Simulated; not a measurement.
`Cl[CH]([GeH3])Br` + `CN[SiH2]F` → `C[N]([GeH3])[SiH2]F` + `ClCBr` at 700 K and 1 bar (ligand exchange at a Ge–C bond).

Computed with an electronic-structure code on PBE0-D4/def2-TZVP structures; ΔE is electronic, products minus reactants. CCSD(T)/CBS adds triple-zeta CCSD(T) − MP2 to the extrapolated MP2 energy (def2 sets, frozen cores). For Br, Ge outer-core shells are correlated without core-valence functions, which leaves a few kJ/mol of doubt a bond. Scalar relativity is left out up to krypton. Each species was taken in one conformer, which may not be the lowest.

```tsv
species	CCSD(T)/CBS energy (Eh)	H − E (kJ/mol)	S (J/(mol·K))
`Cl[CH]([GeH3])Br`	-5149.64977	177.2	452.5
`CN[SiH2]F`	-485.32263	264.5	419.0
`C[N]([GeH3])[SiH2]F`	-2562.63827	326.1	525.5
`ClCBr`	-3072.34323	114.8	342.7
```

H − E and S are ideal-gas, rigid-rotor, harmonic terms from PBE0-D4/def2-TZVP, for one conformer and one mirror image of each species. 1 Eh = 2625.50 kJ/mol, R = 8.31446 J/(mol·K).

By hand: ΔE, ΔH, ΔS and ΔG.

ΔE = (-2562.63827) + (-3072.34323) − (-5149.64977) − (-485.32263) = -0.00910 Eh = -23.9 kJ/mol. Δ(H − E) = 326.1 + 114.8 − 177.2 − 264.5 = -0.8, so ΔH = -24.7 kJ/mol. ΔS = 525.5 + 342.7 − 452.5 − 419.0 = -3.3 J/(mol·K). ΔG = -24.7 − 700 × (-3.3)/1000 = -22.4 kJ/mol.

By hand: the equilibrium constant, and the temperature at which ΔG would vanish if ΔH and ΔS stayed fixed.

log₁₀ K = −ΔG/(RT ln 10) = 1.7. ΔG = 0 at ΔH/ΔS = 7485 K, far beyond where these terms or the molecules hold.

The number of gas molecules stays the same, so ΔS is small and ΔH decides. A doubt of 5 kJ/mol in ΔE shifts log₁₀ K by 0.4 here. Other conformers and mirror images would add mixing entropy, several J/(mol·K) or more a flexible species. Modes under 60 cm⁻¹, often nearly free rotors, make the harmonic entropy too high. These are equilibria of isolated gas molecules and say nothing of rates. Largest T1 diagnostic: 0.012 (customary marks: 0.02 for closed shells, 0.045 for open ones).

Wall-clock times of runs on species here (5 to 13 atoms): PBE0-D4/def2-TZVP relaxation (4 runs), 7 to 42 s each on 2 to 4 threads, plus one NVIDIA H100 GPU for one of the runs; PBE0-D4/def2-TZVP vibrational analysis (4 runs), 15 s to 3.2 min each on 2 to 4 threads, plus one NVIDIA H100 GPU for one of the runs. They ran on AMD EPYC 7R13 or Arm Neoverse V2 (where recorded). Some hosts and some GPUs were shared with other jobs. The program was a development build.
